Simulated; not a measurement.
Reactions of CH6FGeNSi (`[F][GeH2][N]=C[SiH3]`).

Isolated molecules relaxed with PBE0-D4/def2-TZVP; ΔE leaves out vibrations. CCSD(T)/CBS is the MP2 limit (def2-TZVPP, def2-QZVPP) plus CCSD(T) − MP2 in def2-TZVPP, frozen cores. This one scheme is used for every species. Double bonds are as drawn, so ΔE can hold a change between cis and trans. DFT in def2-TZVPP. Elements past krypton have def2 core potentials. For Ge, I outer-core shells are correlated without core-valence functions, which leaves a few kJ/mol of doubt a bond. Scalar relativity is left out up to krypton. One conformer a species, not always the lowest.

```tsv
reaction	r2SCAN-D4 (kcal/mol)	B2PLYP (kcal/mol)	HF/CBS(def2) (kcal/mol)	PBE-D4 (kcal/mol)
`[F][GeH2]/[N]=C/[SiH3]` + H₂ → `[F][GeH3]` + `N=C[SiH3]`	0.1	-1.3	-5.8	-0.1
`[F][GeH2]/[N]=C/[SiH3]` + `BCS` → `BC[S][GeH2][F]` + `N=C[SiH3]`	-10.6	-9.5	-9.2	-10.9
`[F][GeH2]/[N]=C/[SiH3]` + `BO` → `B[O][GeH2][F]` + `N=C[SiH3]`	-4.7	-5.4	-8.4	-3.2
`[F][GeH2]/[N]=C/[SiH3]` + HI → `[F][GeH2][I]` + `N=C[SiH3]`	-16.6	-16.0	-17.9	-16.6
```

(1) Give the CCSD(T)/CBS values in the same order. (An estimate is asked.)

Largest T1 diagnostic: 0.014, for `BO`.

## Answers

(1) The program gave: -0.2, -10.2, -5.0, -16.1 kcal/mol.

Wall times of runs on species here (2 to 11 atoms): PBE-D4/def2-TZVPP single point (10 runs), 0.1 to 3.6 s each on 2 to 4 threads; PBE0-D4/def2-TZVP vibrational analysis (8 runs), 0.15 s to 2 min each on 2 threads. They ran on Arm Neoverse V1 or Arm Neoverse V2 (where recorded). Some hosts were shared, and the program was a development build.
